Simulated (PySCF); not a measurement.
Al2(mu-NH2)2(F)4 (Al₂F₄H₄N₂), SMILES [F][Al]([F])[NH2].[F][Al]([F])[NH2] (of the two monomers; the molecule is their bridged dimer), neutral, multiplicity 1.

Geometry: B3LYP-D3(BJ)/def2-SVP. The isomer is the one that the SMILES or the coordinates give; other isomers of the formula were not compared. The values are those of a single conformer.

Method: PBE0/def2-TZVP (PySCF).

Symmetry labels are those of the subgroup D2h that the program uses (full group D2h).

Computed valence orbital energies around the gap with their symmetry:
```json
[
 {"orbital": "HOMO−7", "symmetry": "Ag", "energy (eV)": "-11.51"},
 {"orbital": "HOMO−6", "symmetry": "B3u", "energy (eV)": "-11.31"},
 {"orbital": "HOMO−5", "symmetry": "Au", "energy (eV)": "-11.28"},
 {"orbital": "HOMO−4", "symmetry": "B1g", "energy (eV)": "-11.23"},
 {"orbital": "HOMO−3", "symmetry": "B2u", "energy (eV)": "-11.10"},
 {"orbital": "HOMO−2", "symmetry": "B3g", "energy (eV)": "-11.10"},
 {"orbital": "HOMO−1", "symmetry": "B1u", "energy (eV)": "-10.50"},
 {"orbital": "HOMO", "symmetry": "B2g", "energy (eV)": "-10.04"},
 {"orbital": "LUMO", "symmetry": "Ag", "energy (eV)": "-0.53"},
 {"orbital": "LUMO+1", "symmetry": "B3u", "energy (eV)": "0.49"},
 {"orbital": "LUMO+2", "symmetry": "B2u", "energy (eV)": "1.03"},
 {"orbital": "LUMO+3", "symmetry": "B1u", "energy (eV)": "1.22"}
]
```
